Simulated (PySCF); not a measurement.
# Ionisation energy of At²⁺ by level of theory

At²⁺ [Xe] 4f14 5d10 6s2 6p3 (4S) → At³⁺ [Xe] 4f14 5d10 6s2 6p2 (3P), as a difference of total energies. Calculation: PySCF 2.14, in aug-cc-pVQZ-PP with ECP60MDF; scalar relativity through the core potential. Correlated levels: valence: 5s2 5p6 5d10 frozen. The calculations carry no spin-orbit coupling.

| method | ionisation energy (eV) | difference from reference (eV) |
| --- | --- | --- |
| UHF | 28.231 | +1.651 |
| LDA | 28.842 | +2.262 |
| PBE | 28.620 | +2.040 |
| PBE0 | 28.738 | +2.158 |
| r2SCAN | 28.879 | +2.299 |
| B3LYP | 28.667 | +2.087 |
| TPSS | 28.593 | +2.013 |
| BP86 | 28.737 | +2.157 |
| r2SCANh | 28.906 | +2.326 |
| MP2 (valence) | 28.637 | +2.057 |
| SCS-MP2 (valence) | 28.523 | +1.943 |

Reference: 26.58 ± 0.05 eV (semi-empirical (NIST evaluation); NIST Atomic Spectra Database, ionization energies).

Spin-orbit coupling is strong in these open shells (close to jj coupling). The scalar numbers leave it out and a first-order estimate fails, so it can dominate the gap to the real levels.

Errors of the correlated levels include the incompleteness of this basis and the frozen core.
